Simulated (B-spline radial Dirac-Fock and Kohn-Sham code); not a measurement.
Subshell cross sections of Rn⁴⁺, photon energy 168 eV

System: Rn⁴⁺, [Xe] 4f14 5d10 6s2 6p2.

Level of theory: Dirac-Hartree-Slater photoionisation with all multipoles and Dirac-Fock thresholds; a radial B-spline solver. The asymmetry parameter β is from the dipole term alone. Kinetic energies are from the vacuum level. Open shells are spread statistically over j, without multiplet splitting.

The last column is dσ/dΩ = σ/(4π) · [1 − (β/2) P₂(cos θ)] at θ = 90° from the beam of unpolarised light.

| subshell | electrons | binding (eV) | kinetic (eV) | σ (kb) | β | dσ/dΩ (kb/sr) |
| --- | --- | --- | --- | --- | --- | --- |
| 5d3/2 | 4 | 100.5 | 67.45 | 271 | 1.87 | 31.7 |
| 5d5/2 | 6 | 96.08 | 71.92 | 305 | 1.75 | 34.9 |
| 6s | 2 | 66.24 | 101.8 | 33.6 | 1.17 | 3.46 |
| 6p1/2 | 0.67 | 53.03 | 115.0 | 11.5 | 0.30 | 0.986 |
| 6p3/2 | 1.33 | 47.72 | 120.3 | 25.6 | -0.23 | 1.92 |

Branching ratios of the spin-orbit partners (statistical value in brackets): 5d 1.12 (1.50), 6p 2.22 (2.00).

At such low photon energies correlation between channels can change these cross sections by tens of per cent.

Run: 5.2 s of CPU time on 1 thread of Intel(R) Xeon(R) 6975P-C (shared host), peak memory 0.46 GiB.

Values without a named source are computed, but for edge energies of neutral atoms, which are taken from tables.
